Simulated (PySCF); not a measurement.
A GIAO shielding run with PySCF 2.14 (density fitting, non-relativistic, gas phase) on SMILES C(=C)(C=O)[SiH2]C1CCCC1, C₈H₁₄OSi:

```
$ OMP_NUM_THREADS=1 python probes_run.py task.json out

{"job": {"kind": "nmr", "xc": "PBE0", "basis": "pcSseg-1"}, "charge": 0, "multiplicity": 1}
C      2.626272     1.294566     0.199931
C      2.577008    -0.020263    -0.005350
C      3.803107    -0.770403    -0.253664
O      3.817754    -1.967517    -0.400447
Si     1.058163    -1.158270     0.005609
C     -0.516898    -0.122911     0.257894
C     -1.767030    -0.980303     0.443508
C     -2.919899     0.014207     0.289628
C     -2.405235     1.082862    -0.692220
C     -0.920195     0.760987    -0.925012
H      1.740733     1.873928     0.399454
H      3.559243     1.841681     0.180036
H      4.738990    -0.177557    -0.298190
H      1.204330    -2.099078     1.119502
H      0.982731    -1.847722    -1.284475
H     -0.419199     0.513626     1.143978
H     -1.814806    -1.734890    -0.343317
H     -1.784962    -1.492564     1.403922
H     -3.827682    -0.468169    -0.070097
H     -3.146384     0.469551     1.254811
H     -2.958995     1.063770    -1.630268
H     -2.520582     2.079151    -0.264520
H     -0.314522     1.663036    -1.001144
H     -0.803675     0.202046    -1.855083
```

Hardware: 1 thread of an Intel Xeon Platinum 8488C, shared host. The job also computes population analyses, field gradients, ring-centre shieldings.

(1) How large is the calculation?

(2) How long does it take, and how much memory does it need?

## Answers

(1) 84 electrons, 247 basis functions and 1298 auxiliary functions.

(2) 64 s of wall time, with 15 SCF cycles and 5 response iterations; peak memory 1.2 GiB. Times on a shared host scatter by some tens of per cent.
